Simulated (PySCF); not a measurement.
Predicted microwave data (PBE0/pcSseg-1 in PySCF (dipole) on a GFN2-xTB geometry, gas phase) for one isomer of C3H11NSi2:

| Property | Result |
| --- | --- |
| Rotational constants | A = 2962, B = 1340, C = 983.6 MHz |
| Dipole components | \|μa\| = 0.12 D, \|μb\| = 2.37 D, \|μc\| = 0.69 D |
| Inertial defect | -33.89 u·Å² |
| κ | -0.64 |

Question: Which candidate fits, each taken in the one conformer that was computed?
A. `[CH3:1][Si@H:2]1[CH2:3][NH:4][SiH2:5][CH2:6]1` with C1–Si2–C3–N4 129°, Si2–C3–N4–Si5 -24°, C3–N4–Si5–C6 25°, N4–Si5–C6–Si2 -15°
B. `[H]/[N:1]=[CH:2]\[C@@H:3]([SiH3:4])[CH2:5][SiH3:6]` with N1–C2–C3–Si4 92°, C2–C3–C5–Si6 66°
C. `[NH2:1][Si@@H:2]([SiH3:3])[CH:4]1[CH2:5][CH2:6]1` with H–N1–Si2–Si3 49° and -172°, N1–Si2–C4–C5 -41°
D. `[CH3:1][NH:2][SiH:3]1[CH2:4][SiH2:5][CH2:6]1` with C1–N2–Si3–C4 -173°

Answer: B. It is [H]/N=C\[C@@H]([SiH3])C[SiH3], an asymmetric top, point group C1. The candidates at the same level (rigid rotor, commonest isotopes):

| SMILES | A (MHz) | B (MHz) | C (MHz) | μa (D) | μb (D) | μc (D) | Δ (u·Å²) | point group | rotor |
| --- | --- | --- | --- | --- | --- | --- | --- | --- | --- |
| N[Si@@H]([SiH3])C1CC1 | 3647 | 1368 | 1175 | 0.85 | 1.03 | 0.05 | -77.87 | C1 | asymmetric top |
| C[Si@H]1CN[SiH2]C1 | 3846 | 1679 | 1365 | 0.66 | 0.46 | 0.46 | -62.14 | C1 | asymmetric top |
| [H]/N=C\[C@@H]([SiH3])C[SiH3] | 2962 | 1340 | 983.6 | 0.12 | 2.37 | 0.69 | -33.89 | C1 | asymmetric top |
| CN[SiH]1C[SiH2]C1 | 5052 | 1321 | 1203 | 1.36 | 0.43 | 0.15 | -62.56 | C1 | near-prolate asymmetric top |

`C[Si@H]1CN[SiH2]C1` has C 39 % too high; `N[Si@@H]([SiH3])C1CC1` has A 23 % too high; `CN[SiH]1C[SiH2]C1` has A 71 % too high. No structure here is proved a minimum.

Time and hardware: 4 timed runs behind this (PBE0/pcSseg-1 NMR shielding; inputs of 17 atoms) took 23 to 54 s of wall time each, on one thread of Arm Neoverse V1 or Intel Xeon Platinum 8375C (where recorded). Some hosts were shared, so the times are rough.
